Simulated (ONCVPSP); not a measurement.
Configuration tests for Pa (Z = 91) (ONCV)

```json
{
  "Element": "protactinium (Pa)",
  "Generator": "ONCVPSP 4.0.1",
  "Type": "optimised norm-conserving Vanderbilt (ONCV)",
  "Functional": "PBEsol",
  "Relativity": "scalar-relativistic",
  "Frozen core": "[Xe] 4f14",
  "Valence charge": "23",
  "Reference configuration": "5d10 5f2 6s2 6p6 6d1 7s1.5 7p0.5",
  "Partial waves": "6s+7s: rc 2.20 bohr, ncon 4, nbas 8, qcut 4.8 1/bohr, 2 projectors; 6p+7p: rc 2.45 bohr, ncon 4, nbas 8, qcut 5.8 1/bohr, 2 projectors; 5d+6d: rc 1.40 bohr, ncon 3, nbas 7, qcut 11.9 1/bohr, 2 projectors; 5f: rc 1.75 bohr, ncon 3, nbas 8, qcut 10.9 1/bohr, 2 projectors, debl 0.7 Ha",
  "Local potential": "polynomial inside 1.10 bohr (lpopt 5, dvloc0 3 Ha)",
  "Core correction": "Teter function, fcfact 4.75, rcfact 1.75"
}
```

Energies are relative to the spin-unpolarised reference configuration 5d10 5f2 6s2 6p6 6d1 7s1.5 7p0.5; without spin polarisation the order of configurations can differ from experiment.

```json
{"valence configuration": "5d10 5f2 6s2 6p6 6d1 7s2 7p0", "charge": "0", "ΔE all-electron (eV)": "-1.546", "error AE − PS (meV)": "+0.6"}
{"valence configuration": "5d10 5f2 6s2 6p6 6d1 7s1 7p0", "charge": "+1", "ΔE all-electron (eV)": "5.082", "error AE − PS (meV)": "-2.9"}
{"valence configuration": "5d10 5f2 6s2 6p6 6d1 7s0 7p0", "charge": "+2", "ΔE all-electron (eV)": "16.895", "error AE − PS (meV)": "-8.8"}
{"valence configuration": "5d10 5f2 6s2 6p5 6d1 7s2 7p0", "charge": "+1", "ΔE all-electron (eV)": "25.153", "error AE − PS (meV)": "-47"}
```

Note: ghosts flagged at negative energy: s at -224.0 eV, p at -53.4 eV; no localised positive-energy state flagged. A true bound ghost makes a file unfit for plane-wave use.

The ONCVPSP run behind this took 5.3 s on one thread (processor not recorded).
